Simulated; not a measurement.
Results of a calculation; reference values are marked as such.
Species: Ir2+. Configuration: [Kr] 4d10 4f14 5s1 5p6 5d8 (not the ground configuration).

Code: a radial shooting solver on a logarithmic mesh with Libxc functionals. Model: Dirac Kohn-Sham, PBE, spin-unpolarised, spherical densities, finite nucleus; open shells fill j = l - 1/2 first; Fermi nuclear charge, rms radius 5.4032 fm.

Energy parts (eV):
total: -485728.95
kinetic: 553160.79
electron-nucleus: -1217204.68
Hartree: 187789.19
exchange-correlation: -9474.25

Orbitals (lengths in bohr, moments of r in powers of bohr; <r^-3> diverges for s and p1/2):
1s1/2: occ. 2; eigenvalue (eV) -76006.04; small-component weight 8.50e-02
2s1/2: occ. 2; eigenvalue (eV) -13304.80; small-component weight 1.94e-02
2p1/2: occ. 2; eigenvalue (eV) -12749.47; small-component weight 1.95e-02
2p3/2: occ. 4; eigenvalue (eV) -11121.90; <r^-3> 18750; small-component weight 1.74e-02
3s1/2: occ. 2; eigenvalue (eV) -3128.308; small-component weight 6.44e-03
3p1/2: occ. 2; eigenvalue (eV) -2878.668; small-component weight 6.39e-03
3p3/2: occ. 4; eigenvalue (eV) -2522.307; <r^-3> 4312; small-component weight 5.79e-03
3d3/2: occ. 4; eigenvalue (eV) -2104.161; <r^-3> 750.2; small-component weight 5.68e-03
3d5/2: occ. 6; eigenvalue (eV) -2027.146; <r^-3> 628.7; small-component weight 5.52e-03
4s1/2: occ. 2; eigenvalue (eV) -684.4809; small-component weight 2.16e-03
4p1/2: occ. 2; eigenvalue (eV) -578.9827; small-component weight 2.06e-03
4p3/2: occ. 4; eigenvalue (eV) -494.6998; <r^-3> 1022; small-component weight 1.84e-03
4d3/2: occ. 4; eigenvalue (eV) -321.4360; <r^-3> 158.0; small-component weight 1.64e-03
4d5/2: occ. 6; eigenvalue (eV) -305.7806; <r^-3> 129.5; small-component weight 1.58e-03
4f5/2: occ. 6; eigenvalue (eV) -85.3471; <r^-3> 25.83; small-component weight 1.20e-03
4f7/2: occ. 8; eigenvalue (eV) -82.2141; <r^-3> 24.58; small-component weight 1.17e-03
5s1/2: occ. 1; eigenvalue (eV) -117.9888; small-component weight 5.26e-04
5p1/2: occ. 2; eigenvalue (eV) -84.6088; small-component weight 4.46e-04
5p3/2: occ. 4; eigenvalue (eV) -70.7443; <r^-3> 165.3; small-component weight 3.80e-04
5d3/2: occ. 4; eigenvalue (eV) -26.4235; <r^-3> 14.59; small-component weight 2.11e-04
5d5/2: occ. 4; eigenvalue (eV) -25.0213; <r^-3> 11.61; small-component weight 1.97e-04
6s1/2: occ. 0; eigenvalue (eV) -21.7639; small-component weight 8.25e-05
6p1/2: occ. 0; eigenvalue (eV) -15.2351; small-component weight 5.67e-05
6p3/2: occ. 0; eigenvalue (eV) -13.8226; <r^-3> 17.04; small-component weight 4.89e-05

The highest occupied level is 5d5/2 at -25.021 eV. The density falls to 0.001 e/bohr^3 at r = 3.59 bohr. Summed over all electrons, <r^2> = 43.07 bohr^2, which gives a Langevin (diamagnetic) susceptibility term of -34.1 x 10^-6 cm^3/mol.

Run time: the calculation behind this took 0.17 s (wall time) on one thread (processor not recorded).
